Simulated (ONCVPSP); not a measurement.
Building the ONCV potential for Tm (LDA (Perdew-Wang 92), scalar-relativistic).

ONCVPSP 4.0.1 was run on this input:

```
# ATOM AND REFERENCE CONFIGURATION
# atsym  z   nc   nv     iexc    psfile
  Tm 69.00   10    3  -001012      upf
#
#   n    l    f
    1    0    2.00
    2    0    2.00
    2    1    6.00
    3    0    2.00
    3    1    6.00
    3    2   10.00
    4    0    2.00
    4    1    6.00
    4    2   10.00
    4    3   13.00
    5    0    2.00
    5    1    6.00
    6    0    2.00
#
# PSEUDOPOTENTIAL AND OPTIMIZATION
# lmax
    2
#
#   l,   rc,      ep,       ncon, nbas, qcut
    0    1.65    0.00    4    8    5.70
    1    1.35    0.00    3    7    7.00
    2    1.75    0.03    4    7    5.80
#
# LOCAL POTENTIAL
# lloc, lpopt,  rc(5),   dvloc0
    4    5    1.30    6.00
#
# VANDERBILT-KLEINMAN-BYLANDER PROJECTORs
# l, nproj, debl
    0    2    1.20
    1    3    2.10
    2    2    2.30
#
# MODEL CORE CHARGE
# icmod, fcfact, rcfact
    3    6.00    1.25
#
# LOG DERIVATIVE ANALYSIS
# epsh1, epsh2, depsh
   -3.00    5.00    0.02
#
# OUTPUT GRID
# rlmax, drl
    6.00    0.01
#
# TEST CONFIGURATIONS
# ncnf
    4
# nvcnf
#   n    l    f
    3
    5    0    2.00
    5    1    6.00
    6    0    1.00
#
    3
    5    0    2.00
    5    1    6.00
    6    0    0.00
#
    3
    5    0    2.00
    5    1    6.00
    6    0    1.50
#
    3
    5    0    1.00
    5    1    6.00
    6    0    2.00
#
```

Command:

```bash
oncvpsp.x < Tm.dat > Tm.out
```

Output (shortened: citation, most of the input echo, consistency checks and plot data are left out):

```
ONCVPSP  (Optimized Norm-Conservinng Vanderbilt PSeudopotential)
scalar-relativistic version 4.0.1

#   n    l    f        energy (Ha)
    1    0    2.00    -2.1769974E+03
    2    0    2.00    -3.6733388E+02
    2    1    6.00    -3.2445350E+02
    3    0    2.00    -8.2536025E+01
    3    1    6.00    -6.9553351E+01
    3    2   10.00    -5.3497586E+01
    4    0    2.00    -1.6236382E+01
    4    1    6.00    -1.1968239E+01
    4    2   10.00    -6.3009600E+00
    4    3   13.00    -1.2195142E-01
    5    0    2.00    -1.9678123E+00
    5    1    6.00    -9.9431410E-01
    6    0    2.00    -1.4817348E-01

Reference configufation results
  iterations    37
  all-electron total energy (Ha)   -1.35590278D+04

Begin loop to  construct optimized pseudo wave functions
and semi-local pseudopoentials for all angular momenta

Calculating optimized projector #   1

 for l=   0

    Fraction of norm inside rc  0.853990
    Optimizing pswf for qcut=   5.71 a_B^-1,  ecut=  16.29 Ha
    Residual kinetic energy error=  5.10D-04 Ha

    Energy error per electron        Cutoff
         Ha          eV             Ha
         0.01000     0.27211       11.55
         0.00100     0.02721       15.10
         0.00010     0.00272       52.25
         0.00001     0.00027       68.00

Calculating optimized projector #   2

 for l=   0

    Fraction of norm inside rc  0.034975
    Optimizing pswf for qcut=   5.71 a_B^-1,  ecut=  16.29 Ha
    Residual kinetic energy error=  1.25D-04 Ha

    Energy error per electron        Cutoff
         Ha          eV             Ha
         0.01000     0.27211        8.03
         0.00100     0.02721       13.04
         0.00010     0.00272       17.02
         0.00001     0.00027       40.66

   Wellstate for l =  1  n =  6
     eigenvalue =   1.1057
     asymptotic potential =   1.6057
     half-point radius =  2.5420

   Wellstate for l =  1  n =  7
     eigenvalue =   3.2057
     asymptotic potential =   3.7057
     half-point radius =  2.8239

Calculating optimized projector #   1

 for l=   1

    Fraction of norm inside rc  0.453111
    Optimizing pswf for qcut=   6.99 a_B^-1,  ecut=  24.46 Ha
    Residual kinetic energy error=  3.06D-04 Ha

    Energy error per electron        Cutoff
         Ha          eV             Ha
         0.01000     0.27211       15.79
         0.00100     0.02721       21.65
         0.00010     0.00272       51.32
         0.00001     0.00027      117.74

Calculating optimized projector #   2

 for l=   1

    Fraction of norm inside rc  0.132880
    Optimizing pswf for qcut=   6.99 a_B^-1,  ecut=  24.46 Ha
    Residual kinetic energy error=  3.03D-04 Ha

    Energy error per electron        Cutoff
         Ha          eV             Ha
         0.01000     0.27211       15.28
         0.00100     0.02721       21.67
         0.00010     0.00272       35.89
         0.00001     0.00027      119.43

Calculating optimized projector #   3

 for l=   1

    Fraction of norm inside rc  0.071201
    Optimizing pswf for qcut=   6.99 a_B^-1,  ecut=  24.46 Ha
    Residual kinetic energy error=  6.96D-04 Ha

    Energy error per electron        Cutoff
         Ha          eV             Ha
         0.01000     0.27211       16.43
         0.00100     0.02721       23.31
         0.00010     0.00272       66.12
         0.00001     0.00027      142.86

WARNING wellstate: moderately localized bound state found for n= 5 l=  2
WARNING scattering state with energy  0.05000000
WARNING will be used for the first projector

   Wellstate for l =  2  n =  5
     eigenvalue =   0.0500
     asymptotic potential =   0.5500
     half-point radius =  3.8787

   Wellstate for l =  2  n =  7
     eigenvalue =   2.3500
     asymptotic potential =   2.8500
     half-point radius =  3.8707

Calculating optimized projector #   1

 for l=   2

    Fraction of norm inside rc  0.301148
    Optimizing pswf for qcut=   5.79 a_B^-1,  ecut=  16.77 Ha
    Residual kinetic energy error=  6.27D-06 Ha

    Energy error per electron        Cutoff
         Ha          eV             Ha
         0.01000     0.27211        7.39
         0.00100     0.02721       10.27
         0.00010     0.00272       12.65
         0.00001     0.00027       14.95

Calculating optimized projector #   2

 for l=   2

    Fraction of norm inside rc  0.113430
    Optimizing pswf for qcut=   5.79 a_B^-1,  ecut=  16.77 Ha
    Residual kinetic energy error=  1.67D-05 Ha

    Energy error per electron        Cutoff
         Ha          eV             Ha
         0.01000     0.27211        9.02
         0.00100     0.02721       12.01
         0.00010     0.00272       14.40
         0.00001     0.00027       29.59

Construct Vanderbilt / Kleinmman-Bylander projectors

B matrix Hermiticity error, ll=   0
   1   2    1.6744E-04

  Orthonormal projector coefficients  7.4859E+00  1.4752E+00

B matrix Hermiticity error, ll=   1
   1   2    3.3014E-04
   1   3   -5.7449E-04
   2   3    1.9414E-04

  Orthonormal projector coefficients  3.9488E+01  4.8194E+00  4.1265E-01

B matrix Hermiticity error, ll=   2
   1   2   -1.7618E-04

  Orthonormal projector coefficients  1.3173E+00  4.0087E-01

Model core correction analysis
  based on d2Exc/dn_idn_j

d2excae - all-electron derivatives

   -2.358718D-02   -2.078357D-02   -1.642537D-03
   -2.078354D-02   -2.130585D-02   -3.330903D-03
   -1.642473D-03   -3.330429D-03   -2.529807D-02

d2excps - pseudofunction derivatives with no core correction

   -4.486826D-02   -3.398062D-02   -3.097009D-03
   -3.398182D-02   -3.196469D-02   -4.401058D-03
   -3.097268D-03   -4.400444D-03   -2.696119D-02

rms 2nd derivative error    1.013322E-02

rmatch, rhocmatch    1.1176    5.5928

Teter function model core charge with specified parameters

d2excps - pseudofunction derivatives with core correction

   -2.760653D-02   -2.422564D-02   -2.019049D-03
   -2.422551D-02   -2.519139D-02   -3.885915D-03
   -2.018950D-03   -3.885254D-03   -2.688132D-02

rms 2nd derivative error    2.546318E-03

Pseudoatom total energy  -34.838980

Diagnostic tests using Vanderbilt-Kleinman-Bylander pseudopotentials
  1 or more projectors used as specified by nproj input data

   l    rcore       rmatch      e in        delta e   norm test  slope test

   0   1.6586515   1.7090117  -1.9678123  -0.0000009   1.0001474   1.0001530
   0   1.6586515   1.7090117  -0.1481735   0.0000030   1.0000539   1.0000445

   1   1.3533926   1.3944845  -0.9943141   0.0000542   1.0001077   1.0003678
   1   1.3533926   1.3944845   1.1056859   0.0001482   1.0004203   1.0004203
   1   1.3533926   1.3944845   3.2056859   0.0000256   1.0005596   1.0005596

   2   1.7503986   1.8035445   0.0500000   0.0000084   1.0001265   1.0001265
   2   1.7503986   1.8035445   2.3500000   0.0000050   1.0003156   1.0003156

 Testing for bound ghosts
   n   l    E NL Schr. Eq   E Basis Diag.   E Cutoff

   1   0       -1.967813       -1.967803     95.72
   2   0       -0.148170       -0.029538     95.72

   2   1       -0.994260       -0.991210    164.58

   3   2       -0.034978        0.012139     83.76

 Testing for highly-localized positive-energy ghosts
       l    <radius>/rc     E Basis Diag.   E Cutoff

       0        0.878982        8.624135     95.72  WARNING - GHOST(+)

       1        0.998554      113.480108    164.58  WARNING - GHOST(+)

       1        0.949156      167.190841    164.58  WARNING - GHOST(+)

Test configuration 0

   n   l     f        eae           eps        diff
   1   0  2.0000-2176.99741187
   2   0  2.0000 -367.33387526
   2   1  6.0000 -324.45349987
   3   0  2.0000  -82.53602471
   3   1  6.0000  -69.55335117
   3   2 10.0000  -53.49758609
   4   0  2.0000  -16.23638249
   4   1  6.0000  -11.96823905
   4   2 10.0000   -6.30096001
   4   3 13.0000   -0.12195142
   5   0  2.0000   -1.96781231   -1.96781320   -8.84D-07
   5   1  6.0000   -0.99431410   -0.99425989    5.42D-05
   6   0  2.0000   -0.14817348   -0.14817049    2.99D-06

    Total energies and differences
      AE_ref= -1.35590278D+04  AE_tst= -1.35590278D+04  dif=  0.00D+00
      PS_ref= -3.48389797D+01  PS_tst= -3.48389797D+01  dif= -1.42D-14
      PSP excitation error=  1.42D-14

Test configuration 1

   n   l     f        eae           eps        diff
   1   0  2.0000-2177.24586455
   2   0  2.0000 -367.58132475
   2   1  6.0000 -324.70108999
   3   0  2.0000  -82.78208857
   3   1  6.0000  -69.79944289
   3   2 10.0000  -53.74381030
   4   0  2.0000  -16.48304335
   4   1  6.0000  -12.21512209
   4   2 10.0000   -6.54815213
   4   3 13.0000   -0.36969201
   5   0  2.0000   -2.21837248   -2.22707424   -8.70D-03
   5   1  6.0000   -1.24410605   -1.25084795   -6.74D-03
   6   0  1.0000   -0.34698159   -0.34729540   -3.14D-04

    Total energies and differences
      AE_ref= -1.35590278D+04  AE_tst= -1.35587814D+04  dif=  2.46D-01
      PS_ref= -3.48389797D+01  PS_tst= -3.45933492D+01  dif=  2.46D-01
      PSP excitation error=  7.67D-04

Test configuration 2

   n   l     f        eae           eps        diff
   1   0  2.0000-2177.53512883
   2   0  2.0000 -367.86858245
   2   1  6.0000 -324.98855735
   3   0  2.0000  -83.06703436
   3   1  6.0000  -70.08442916
   3   2 10.0000  -54.02900855
   4   0  2.0000  -16.76891795
   4   1  6.0000  -12.50134074
   4   2 10.0000   -6.83483951
   4   3 13.0000   -0.65694557
   5   0  2.0000   -2.50962766   -2.53074760   -2.11D-02
   5   1  6.0000   -1.53324501   -1.54930981   -1.61D-02

    Total energies and differences
      AE_ref= -1.35590278D+04  AE_tst= -1.35583289D+04  dif=  6.99D-01
      PS_ref= -3.48389797D+01  PS_tst= -3.41415030D+01  dif=  6.97D-01
      PSP excitation error=  1.44D-03

Test configuration 3

   n   l     f        eae           eps        diff
   1   0  2.0000-2177.11564953
   2   0  2.0000 -367.45174875
   2   1  6.0000 -324.57143650
   3   0  2.0000  -82.65331455
   3   1  6.0000  -69.67065372
   3   2 10.0000  -53.61494613
   4   0  2.0000  -16.35393667
   4   1  6.0000  -12.08589120
   4   2 10.0000   -6.41874991
   4   3 13.0000   -0.24001708
   5   0  2.0000   -2.08717117   -2.09105632   -3.89D-03
   5   1  6.0000   -1.11342904   -1.11643306   -3.00D-03
   6   0  1.5000   -0.24437785   -0.24457585   -1.98D-04

    Total energies and differences
      AE_ref= -1.35590278D+04  AE_tst= -1.35589293D+04  dif=  9.85D-02
      PS_ref= -3.48389797D+01  PS_tst= -3.47411110D+01  dif=  9.79D-02
      PSP excitation error=  6.29D-04

Test configuration 4

   n   l     f        eae           eps        diff
   1   0  2.0000-2177.50179636
   2   0  2.0000 -367.82036354
   2   1  6.0000 -324.94177854
   3   0  2.0000  -83.00366970
   3   1  6.0000  -70.02134263
   3   2 10.0000  -53.96716648
   4   0  2.0000  -16.71277906
   4   1  6.0000  -12.44708496
   4   2 10.0000   -6.78228661
   4   3 13.0000   -0.59694901
   5   0  1.0000   -2.43558843   -2.50074421   -6.52D-02
   5   1  6.0000   -1.43674122   -1.48186434   -4.51D-02
   6   0  2.0000   -0.40607004   -0.41444812   -8.38D-03

    Total energies and differences
      AE_ref= -1.35590278D+04  AE_tst= -1.35568329D+04  dif=  2.19D+00
      PS_ref= -3.48389797D+01  PS_tst= -3.26101103D+01  dif=  2.23D+00
      PSP excitation error= -3.40D-02
```

The run took about 16 s on one core of a shared server CPU.
